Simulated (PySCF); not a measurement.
Löwdin shares of the frontier orbitals

Species: C4H8O2Si2.
Numbering: `[CH:1]#[C:2][Si:3]([OH:4])([OH:5])[SiH2:6][CH:7]=[CH2:8]` (hydrogens: H9 on C1; H10 on O4; H11 on O5; H12, H13 on Si6; H14 on C7; H15, H16 on C8)

Geometry (GFN2-xTB, Å), atoms numbered from 1 in this order:
```xyz
16
C4H8O2Si2 angstrom
C     -3.0779    1.6265    1.4676
C     -2.3045    1.0096    0.7848
Si    -1.0606    0.0454   -0.2232
O     -1.8710   -1.2189   -0.8878
O     -0.5829    0.9340   -1.4990
Si     0.7921   -0.5362    1.0032
C      2.4270   -0.6094    0.0678
C      2.6230   -0.1570   -1.1613
H     -3.7595    2.1725    2.0554
H     -2.2898   -1.8767   -0.3437
H     -1.1763    1.0761   -2.2330
H      0.9847    0.3818    2.1394
H      0.6112   -1.8741    1.6096
H      3.2681   -1.0481    0.5948
H      3.5828   -0.2096   -1.6555
H      1.8262    0.2930   -1.7306
```

Computed, not measured: PySCF 2.14.0, density-fitted response routines, TDDFT PBE0/def2-SVPD, vertical, gas phase, core orbitals frozen in the response.

Kohn–Sham orbitals with the atoms that hold most of them (Löwdin shares over 4%, at most four atoms; ? is withheld):

```
orbital  ε (eV)                             atoms
 LUMO+2   -0.23    C8 32%, C7 29%, Si6 9%, H15 5%
 LUMO+1   -0.44  Si3 18%, C2 16%, C1 16%, Si6 15%
   LUMO   -0.72                                 ?
   HOMO       ?   C7 35%, C8 34%, Si6 10%, H12 6%
 HOMO-1   -8.07                                 ?
 HOMO-2   -8.38      C2 41%, C1 41%, O4 6%, H9 4%
 HOMO-3   -8.55    C2 32%, C1 28%, O4 11%, Si3 7%
```

(1) Give the leading atoms of the HOMO-1.

(2) Give the leading atoms of the LUMO.

(3) What is the HOMO energy, and the HOMO–LUMO gap?

Answers

(1) C2 (bonded to C and Si) 18%; Si6 (bonded to C, Si and 2 H) 18%; C1 (bonded to C and H) 16%; Si3 (bonded to C, 2 O and Si) 14%. By element: carbon 33% or more, silicon 32%.

(2) Si3 (bonded to C, 2 O and Si) 20%; Si6 (bonded to C, Si and 2 H) 16%; C1 (bonded to C and H) 16%; C2 (bonded to C and Si) 16%. By element: silicon 37%, carbon 32% or more.

(3) ε(HOMO) = -7.83 eV; the gap is 7.11 eV (0.2614 hartree).

Problem. The HOMO–LUMO gap is 7.11 eV. Where does the response calculation put the lowest singlet, and from which orbitals?

Solution. S1 is at 5.87 eV (f = 0.0096), 1.24 eV below the gap, made of HOMO-1→LUMO (55%), HOMO-2→LUMO (16%), HOMO-3→LUMO (12%). Its leading pair isn't HOMO and LUMO; the energies of that pair differ by 7.35 eV. Without the coupling terms of the response equations the lowest excitation would equal the gap.

Next come S2 at 6.05 eV (f 0.013), HOMO→LUMO (79%), HOMO-2→LUMO (9%); S3 at 6.13 eV (f 0.0003), HOMO-2→LUMO (36%), HOMO-1→LUMO+1 (23%), HOMO→LUMO (13%); S4 at 6.21 eV (f 0.015), HOMO-2→LUMO+1 (47%), HOMO-1→LUMO+1 (14%), HOMO-1→LUMO (11%); S5 at 6.39 eV (f 0.012), HOMO-3→LUMO (59%), HOMO-1→LUMO (17%), HOMO→LUMO+1 (9%).

One conformer stands for the species.

Run time: the TDDFT PBE0/def2-SVPD run behind this (16 atoms in its input) took 81 s on one thread of Intel Xeon at 2.7 GHz, with a peak memory of 0.98 GiB. The host was shared with other jobs, which can slow a run.
